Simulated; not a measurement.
Species: Ds I. Configuration: [Rn] 5f14 6d8 7s2 (a chosen configuration; the ground configuration is not known). All-electron calculation, Dirac Kohn-Sham, PBEsol, spin-unpolarised, spherical densities, point nucleus; open shells fill j = l - 1/2 first. Program: a radial shooting solver on a logarithmic mesh with Libxc functionals.

Unscreened Slater integrals over Kohn-Sham orbitals (eV). Large and small components are both included.

integral,value
"F0(6d5/2,6d5/2)",12.458
"F2(6d5/2,6d5/2)",6.4341
"F4(6d5/2,6d5/2)",4.2387
"F0(6d5/2,6d3/2)",13.008
"F2(6d5/2,6d3/2)",6.7204
"G2(6d5/2,6d3/2)",6.6807
"G4(6d5/2,6d3/2)",4.4177
"F0(6d5/2,7s1/2)",10.510
"G2(6d5/2,7s1/2)",4.0640
"F0(6d5/2,6p3/2)",14.679
"F2(6d5/2,6p3/2)",6.9930
"G1(6d5/2,6p3/2)",7.8789
"G3(6d5/2,6p3/2)",4.9165
"F0(6d3/2,6d3/2)",13.639
"F2(6d3/2,6d3/2)",7.1164
"F0(6d3/2,7s1/2)",10.799
"G2(6d3/2,7s1/2)",3.6429
"F0(6d3/2,6p3/2)",15.616
"F2(6d3/2,6p3/2)",7.7952
"G1(6d3/2,6p3/2)",9.2827
"G3(6d3/2,6p3/2)",5.7875
"F0(7s1/2,7s1/2)",9.4631
"F0(7s1/2,6p3/2)",11.555
"G1(7s1/2,6p3/2)",1.6352
"F0(6p3/2,6p3/2)",18.892
"F2(6p3/2,6p3/2)",10.331

Cost: the run behind this took 0.31 s of wall time on one thread (processor not recorded).
